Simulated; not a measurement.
`CN(C)[SiH2]S` + `C=S` → `S=C[SiH2]S` + `CNC`  (formal exchange of groups at the Si–N bond)

Program: an electronic-structure code. Geometries: PBE0-D4/def2-TZVP. ΔE: electronic, gas phase. CCSD(T)/CBS is the MP2 limit (def2-TZVPP, def2-QZVPP) plus CCSD(T) − MP2 in def2-TZVPP, frozen cores. This one scheme is used for every species. DFT in def2-TZVPP. B3LYP here is the variant with VWN-RPA as its local correlation; programs differ in this. Each species was taken in one conformer, which may not be the lowest.

`CN(C)[SiH2]S`:

Cartesian coordinates in Å:
```
C 1.170 -1.109 0.206
N 0.335 -0.067 -0.342
C 0.883 1.258 -0.183
Si -1.344 -0.318 -0.542
S -2.543 -0.445 1.241
H 0.729 -2.091 0.019
H 1.313 -1.005 1.291
H 2.160 -1.092 -0.266
H 0.227 2.001 -0.642
H 1.861 1.328 -0.675
H 1.024 1.532 0.873
H -1.842 0.804 -1.374
H -1.556 -1.651 -1.157
H -2.416 0.856 1.554
```

`C=S`:

```xyz
4

C    -0.046    0.000    0.099
S     0.633   -0.002   -1.349
H    -0.464   -0.902    0.546
H    -0.122    0.904    0.704
```

`S=C[SiH2]S`:

```xyz
8

S     2.305    0.664    0.773
C     0.793    0.160    1.013
Si   -0.576    0.434   -0.242
S    -1.204   -1.454   -1.019
H     0.554   -0.397    1.924
H    -0.070    1.345   -1.293
H    -1.786    0.975    0.428
H    -0.015   -1.726   -1.585
```

`CNC`:

```xyz
10

C     1.196   -0.118   -0.123
N    -0.050    0.516   -0.486
C    -1.196   -0.113    0.128
H     2.034    0.427   -0.565
H     1.217   -1.136   -0.524
H     1.364   -0.189    0.965
H    -0.022    1.496   -0.236
H    -1.304   -1.131   -0.259
H    -2.105    0.434   -0.129
H    -1.134   -0.185    1.228
```

```csv
level,ΔE (eV)
ωB97X-V,0.61
PBE,0.48
B3LYP,0.55
CCSD(T)/def2-TZVPP,0.62
```

Q: What does CCSD(T)/CBS give? (An estimate is asked.)

A: The calculation gave: +0.60 eV. The listed levels differ from it by 0.01, -0.12, -0.05, 0.02 eV.

Largest T1 diagnostic among the species: 0.016.

From PBE to PBE0 (25 % exact exchange), in def2-TZVPP and without D4, ΔE moves by +0.04 eV. The D4 term adds +0.06 eV with B3LYP and +0.03 eV with PBE0; it sums over pairs of atoms, weighted by their polarisabilities, and B3LYP, whose exchange is more repulsive, gets the larger term.

CCSD(T)/CBS has its own doubt, a few kJ/mol and more with outer-core shells, so smaller differences from it don't rank the levels.

Wall times of runs on species here (4 to 14 atoms): PBE0-D4/def2-TZVPP single point (4 runs), 0.6 to 4 s each on 2 to 4 threads; wB97X-V/def2-TZVPP single point (4 runs), 1.9 to 11 s each on 2 to 4 threads; CCSD(T)/def2-QZVPP single point, 19 s on 2 threads; PBE0-D4/def2-TZVP relaxation (4 runs), 3.9 to 43 s each on 2 to 4 threads; CCSD(T)/def2-TZVPP single point (4 runs), 1.8 s to 14 min each on 2 to 4 threads; PBE0-D4/def2-TZVP vibrational analysis (3 runs), 12 s to 2.1 min each on 2 threads. They ran on Arm Neoverse V1 or Arm Neoverse V2 (where recorded). Some hosts were shared, so the times are rough. The program was a development build.
